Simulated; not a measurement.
A set of 12 reactions (redistribution), with CCSD(T)/CBS values in kJ/mol:

| reaction | ΔE |
| --- | --- |
| `[NH2][Al]([NH2])[NH2]` + `CO[SiH](O)O` → `[NH2][AlH][NH2]` + `CO[Si](N)(O)O` | 7.0 |
| `[OH][Mg][F]` + `C[CH](C)[MgH]` → `C[CH](C)[Mg][OH]` + `[F][MgH]` | -14.4 |
| `C[CH2][Sn][F]` + `F[Si](F)(Br)Br` → `C[CH2][Sn][Br]` + `F[Si](F)(F)Br` | -112.0 |
| `O[SiH2][AsH2]` + `[SiH3][TeH]` → `O[SiH2][TeH]` + `[SiH3][AsH2]` | -8.8 |
| `NCO[SiH2]Cl` + `CB[SiH2]O` → `NCO[SiH3]` + `CB[SiH](O)Cl` | -2.7 |
| `[CH3][AlH][SiH2]S` + `F[SiH](S)S` → `[CH3][AlH][SiH2]F` + `S[SiH](S)S` | 16.2 |
| `O[Si@@H](F)N[Si@@H](O)F` + `[GeH3][CH]1CO1` → `O[Si@@H](F)[C@@H]1CO1` + `O[SiH](F)[NH][GeH3]` | 55.5 |
| `FB([SiH3])[SeH]` + `F[SiH](F)F` → `FB[SiH3]` + `F[Si](F)(F)[SeH]` | 31.0 |
| `OC[CH2][SnH3]` + `[SiH3][AlH][GeH3]` → `[SiH3][AlH][SnH3]` + `OC[CH2][GeH3]` | -22.2 |
| `[CH3][AlH][SnH2][SiH3]` + `O[SiH]1C[Se]1` → `[SiH3][SiH]1C[Se]1` + `[CH3][AlH][SnH2][OH]` | 98.1 |
| `O[SiH2]C[SiH](O)F` + `O[Si@@H](F)N[Si@@H](O)F` → `O[Si@H](F)C[Si@H](O)F` + `O[SiH2]N[SiH](O)F` | 6.9 |
| `C=C[SiH2]O[SiH](F)F` + `CB[SiH3]` → `CB[SiH](F)F` + `C=C[SiH2]O[SiH3]` | 47.5 |

Isolated molecules relaxed with PBE0-D4/def2-TZVP; ΔE leaves out vibrations. CCSD(T)/CBS is the MP2 limit (def2-TZVPP, def2-QZVPP) plus CCSD(T) − MP2 in def2-TZVPP, frozen cores. This one scheme is used for every species. Functionals use def2-TZVPP. def2 core potentials past Kr. For As, Br, Ge, Mg, Se, Sn, Te outer-core shells are correlated without core-valence functions, which leaves a few kJ/mol of doubt a bond. Scalar relativity is left out up to krypton. Each species was taken in one conformer, which may not be the lowest.

Give the mean, mean absolute and largest difference (level minus CCSD(T)/CBS, kJ/mol) for: PBE-D4, r2SCAN-D4, PBE0-D4, ωB97X-V, ωB97M-V, B2PLYP, r2SCAN, HF/def2-TZVPP, MP2/def2-TZVPP, SCS-MP2/def2-TZVPP, CCSD(T)/def2-TZVPP, HF/def2-QZVPP, HF/CBS(def2), MP2/CBS(def2). (Best estimate.)

Computed: 
```csv
level,mean,mean absolute,largest
PBE-D4,0.2,3.4,16.3
r2SCAN-D4,1.3,2.2,4.7
PBE0-D4,0.1,1.6,-4.9
ωB97X-V,-0.3,2.5,9.7
ωB97M-V,0.3,2.3,6.5
B2PLYP,0.0,1.0,-2.3
r2SCAN,1.4,2.1,4.7
HF/def2-TZVPP,-2.2,5.4,-21.8
MP2/def2-TZVPP,0.4,2.1,6.5
SCS-MP2/def2-TZVPP,-0.4,2.0,-3.9
CCSD(T)/def2-TZVPP,0.4,1.8,-3.7
HF/def2-QZVPP,-2.0,5.2,-21.0
HF/CBS(def2),-2.0,5.2,-20.9
MP2/CBS(def2),0.0,1.5,4.2
```

The largest T1 diagnostic in the set is 0.015, for `C[CH2][Sn][F]` (customary mark 0.02).

CCSD(T)/CBS is a level of theory with its own doubt, and the functionals carry their triple-zeta basis error, so these figures describe this set and don't rank the functionals.

Wall-clock times of runs on species here (3 to 13 atoms): PBE-D4/def2-TZVPP single point (47 runs), 0.45 to 15 s each on 2 to 4 threads, plus one NVIDIA H100 GPU for 6 of the runs; B97M-V/def2-TZVPP single point (29 runs), 1.1 to 36 s each on 2 to 4 threads; MP2/def2-QZVPP single point (43 runs), 3.4 to 69 s each on 2 to 4 threads, plus one NVIDIA H100 GPU for 7 of the runs; PBE0-D4/def2-TZVP vibrational analysis (29 runs), 5.5 s to 7.1 min each on 2 to 4 threads, plus one NVIDIA H100 GPU for one of the runs. They ran on various AMD EPYC, Arm Neoverse and Intel Xeon processors (where recorded). Some hosts and some GPUs were shared with other jobs. The program was a development build.
